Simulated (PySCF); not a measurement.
# Computed structure and properties of Cm(OH)3

System: Cm(OH)3 (octet); start: template (C3v). Method: PySCF 2.14.0, UKS PBE0, Cm Stuttgart RSC 1997 with ECP60, O def2-SVP, H def2-SVP; non-relativistic Hamiltonian with scalar-relativistic core potentials where named; density fitting; no spin-orbit coupling.

Input of the relaxation:

```python
mol = gto.M(atom='''
Cm     0.00000     0.00000    -0.00355
O      2.21058     0.00002    -0.00355
H      3.11057     0.00003     0.34645
O     -1.10531     1.91441    -0.00355
H     -1.55530     2.69382     0.34645
O     -1.10527    -1.91443    -0.00355
H     -1.55526    -2.69384     0.34645''',
    basis={'Cm': 'Stuttgart RSC 1997', 'O': 'def2-SVP', 'H': 'def2-SVP'},
    ecp={'Cm': 'Stuttgart RSC 1997'},
    charge=0, spin=7)
mf = dft.UKS(mol, xc='PBE0')
mf.grids.atom_grid = (50, 194)  # f atoms: unpruned, at least (60, 302)
mf = mf.density_fit()  # fitting sets: Cm AutoAux, O def2-universal-JKFIT, H def2-universal-JKFIT
mf.conv_tol = 1e-08; mf.max_cycle = 55
mf.kernel(dm0)  # dm0: converged density of the start geometry
# quasi-Newton relaxation in Cartesian coordinates to a largest gradient under 0.00045 Eh/bohr, steps kept in the point group
```

Run from Python with OMP_NUM_THREADS=4; the lines above give its settings. Where DIIS fails, smearing, a level shift and second-order steps follow.
It took 86 s on 4 threads of Arm Neoverse V2, with other jobs on the host, from the converged density of the start.

Course of the relaxation:

```tsv
step	energy above end (eV)	largest force component within the symmetry (eV/Å)
0	0.5874	1.342
1	0.2702	0.516
2	0.1295	0.344
3	0.0963	0.863
4	0.0793	0.741
5	0.0321	0.173
6	0.0268	0.144
7	0.0152	0.403
8	0.0081	0.195
9	0.0018	0.140
10	0.0004	0.018
11	0.0002	0.067
12	0.0000	0.004
```

Relaxed geometry (C3v):

```xyz
7

Cm    0.0000    0.0000   -0.7140
O     1.9645    0.0000   -0.0140
H     2.7028    0.0000    0.5937
O    -0.9822    1.7013   -0.0140
H    -1.3514    2.3407    0.5937
O    -0.9822   -1.7013   -0.0140
H    -1.3514   -2.3407    0.5937
```

```json
{"contact": "Cm1–O2 (OH)", "Å": "2.085"}
{"contact": "Cm1–O4 (OH)", "Å": "2.085"}
{"contact": "Cm1–O6 (OH)", "Å": "2.085"}
```

On the finer grid (75, 302):

| Item | Value |
| --- | --- |
| HOMO | -7.02 eV |
| LUMO | -1.42 eV |
| Dipole about the centre of mass | 1.75 D |
| Spin squared | 15.761 |
| Set of Mulliken populations of Cm1 outside the core potential | s 4.19, p 12.09, d 11.31, f 7.39 |
| D3(BJ) dispersion energy (not in the energies) | -0.089 eV |

```json
{"atom": "Cm1", "Mulliken (e)": "1.02", "Löwdin (e)": "-0.18", "spin (e)": "7.03"}
{"atom": "O2", "Mulliken (e)": "-0.51", "Löwdin (e)": "-0.03", "spin (e)": "-0.01"}
{"atom": "H3", "Mulliken (e)": "0.17", "Löwdin (e)": "0.09", "spin (e)": "0.00"}
{"atom": "O4", "Mulliken (e)": "-0.51", "Löwdin (e)": "-0.03", "spin (e)": "-0.01"}
{"atom": "H5", "Mulliken (e)": "0.17", "Löwdin (e)": "0.09", "spin (e)": "0.00"}
{"atom": "O6", "Mulliken (e)": "-0.51", "Löwdin (e)": "-0.03", "spin (e)": "-0.01"}
{"atom": "H7", "Mulliken (e)": "0.17", "Löwdin (e)": "0.09", "spin (e)": "0.00"}
```

On the grid (50, 194), as all that follows. Harmonic modes: a minimum; lowest 109 cm⁻¹ (negative: unstable), highest 4009 cm⁻¹, zero-point energy 0.997 eV.

Taking off one OH (charge -1, singlet; the rest: octet) in vacuum, both parts rigid, costs 11.08 eV; the small basis without counterpoise inflates it. Most of it is the attraction of opposite charges; other ways to part are cheaper, and one spin state was tried for the rest.

Rigid scan of OH along the line from its metal:

(distance to O2 (Å), energy (eV)): (1.79, 1.381), (1.89, 0.525), (1.99, 0.113), (2.09, 0.000), (2.19, 0.084), (2.29, 0.293), (2.49, 0.906), (2.79, 1.971), (3.19, 3.239), (3.69, 4.141)

One start shape was tried, so this needn't be the lowest isomer.

Open shells may have lower solutions than the one found. No other spin state of this charge was computed.
